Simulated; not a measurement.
Isolated molecules relaxed with PBE0-D4/def2-TZVP; ΔE leaves out vibrations. CBS: MP2 limit from def2 TZ/QZ plus the TZ coupled-cluster correction, frozen cores. DFT in def2-TZVPP. For Se outer-core shells are correlated without core-valence functions, which leaves a few kJ/mol of doubt a bond. Scalar relativity is left out up to krypton. One conformer a species, not always the lowest.

`CN(C)BN` + `CB(F)[SeH]` → `C[Se]B(C)F` + `CNBN`  (substitution at a C–N bond)

`CN(C)BN`:

Cartesian coordinates in Å:
```
C 0.357 -1.235 0.578
N 0.299 0.047 -0.069
C 1.584 0.512 -0.521
B -0.879 0.798 -0.265
N -2.164 0.389 0.151
H -0.629 -1.553 0.919
H 0.740 -2.010 -0.100
H 1.019 -1.210 1.454
H 1.479 1.484 -1.001
H 2.290 0.613 0.314
H 2.031 -0.183 -1.245
H -0.782 1.856 -0.823
H -2.379 -0.471 0.622
H -2.967 0.965 -0.014
```

`CB(F)[SeH]`:

Cartesian coordinates in Å:
```
C 0.485 0.604 -0.519
B 0.199 -0.390 0.645
F 1.152 -0.635 1.540
Se -1.464 -1.361 0.951
H 1.339 0.242 -1.102
H -0.353 0.763 -1.195
H 0.788 1.572 -0.104
H -2.147 -0.795 -0.216
```

`C[Se]B(C)F`:

Cartesian coordinates in Å:
```
C -1.418 0.068 1.220
Se -1.323 -1.234 -0.229
B 0.352 -0.731 -1.070
C 1.314 0.417 -0.635
F 0.684 -1.481 -2.121
H -2.331 -0.150 1.769
H -1.469 1.077 0.819
H -0.562 -0.041 1.882
H 0.930 1.065 0.151
H 2.255 -0.022 -0.284
H 1.569 1.032 -1.504
```

`CNBN`:

```xyz
11

C    -1.425    0.730    0.667
N    -0.350    0.376   -0.223
B     0.680   -0.540    0.058
N     1.708   -0.844   -0.860
H    -1.423    1.798    0.916
H    -2.408    0.486    0.249
H    -1.313    0.173    1.598
H    -0.379    0.850   -1.112
H     0.684   -1.086    1.127
H     1.793   -0.442   -1.777
H     2.434   -1.500   -0.641
```

```csv
level,ΔE (kJ/mol)
BLYP-D4,-18.8
r2SCANh-D4,-18.4
r2SCAN0-D4,-18.1
HF/def2-SVP,-7.1
CCSD(T)/def2-SVP,0.3
HF/def2-TZVPP,-18.7
MP2/def2-QZVPP,-21.1
CCSD/CBS(def2),-18.8
```

What does CCSD(T)/CBS give? (Estimate.)

Computed: -18.8 kJ/mol. The listed levels differ from it by 0.0, 0.4, 0.7, 11.7, 19.1, 0.1, -2.3, 0.0 kJ/mol.

Largest T1 diagnostic among the species: 0.011.

At CCSD(T), def2-SVP lies +19.0 kJ/mol from the extrapolated value and def2-TZVPP +1.3 kJ/mol. Leaving LDA and LC-ωPBE aside and taking each functional with its dispersion term where it has one, the values, not all of them listed here, spread over 4.8 kJ/mol, from B2PLYP to CAM-B3LYP-D4. LDA lies +12.9 kJ/mol from PBE without D4.

CCSD(T)/CBS has its own doubt, a few kJ/mol and more with outer-core shells, so smaller differences from it don't rank the levels.

Wall-clock times of runs on species here (8 to 14 atoms): BLYP-D4/def2-TZVPP single point (4 runs), 1.4 to 3.9 s each on 2 to 4 threads; LC-wPBE/def2-TZVPP single point, 3.1 s on 2 threads; r2SCAN0-D4/def2-TZVPP single point (4 runs), 2.8 to 9.5 s each on 2 to 4 threads; CCSD(T)/def2-SVP single point (4 runs), 3.7 to 19 s each on 2 to 4 threads; PBE0-D4/def2-TZVP relaxation (4 runs), 17 to 46 s each on 2 to 4 threads; CCSD(T)/def2-TZVPP single point (4 runs), 58 s to 8.1 min each on 2 to 4 threads. The processor was Arm Neoverse V1 (where recorded). Some hosts were shared, so the times are rough. The program was a development build.
